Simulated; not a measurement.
Results of a calculation; reference values are marked as such.
All-electron atom: neutral rubidium in [Kr] 4d1 (not the ground configuration).

Level of theory: Dirac Kohn-Sham, BLYP, spin-unpolarised, spherical densities, point nucleus; open shells are shared between the two j in proportion to 2j + 1 (a radial shooting solver on a logarithmic mesh with Libxc functionals).

Energy parts (hartree):
part                       energy
total                 -2981.83402
kinetic                3066.94335
electron-nucleus      -7197.80753
Hartree                1250.27502
exchange-correlation   -101.24486

Orbitals (lengths in bohr, moments of r in powers of bohr; r(90%) holds 90 % of the orbital's charge):
orbital  occ.  eigenvalue (hartree)  r(90%)     <r^2>   <1/r>       <r^4>
1s1/2       2             -552.4317  0.0721  0.002187   37.88  0.00001234
2s1/2       2             -73.81413   0.275   0.03723   8.502    0.002398
2p1/2       2             -66.96276   0.249   0.02845   8.474    0.001631
2p3/2       4             -64.72737   0.255   0.02987   8.162    0.001781
3s1/2       2             -10.97375   0.759    0.2997   2.823      0.1416
3p1/2       2              -8.52027   0.780    0.3064   2.711      0.1573
3p3/2       4              -8.18435   0.795    0.3189   2.636      0.1703
3d3/2       4              -3.88904   0.853    0.3357   2.402      0.2350
3d5/2       6              -3.83202   0.859    0.3405   2.382      0.2416
4s1/2       2              -1.20527    2.15     2.413  0.9247       9.228
4p1/2       2              -0.64109    2.59     3.368  0.7833       19.50
4p3/2       4              -0.60846    2.65     3.530  0.7632       21.47
4d3/2     0.4              -0.01819    13.6     78.30  0.1935       14420
4d5/2     0.6              -0.01791    13.7     80.26  0.1901       15040

The highest occupied level is 4d5/2 at -0.487 eV. The density falls to 0.001 e/bohr^3 at r = 3.95 bohr.

The calculation behind this needed 0.15 s (wall time) on one thread (processor not recorded).
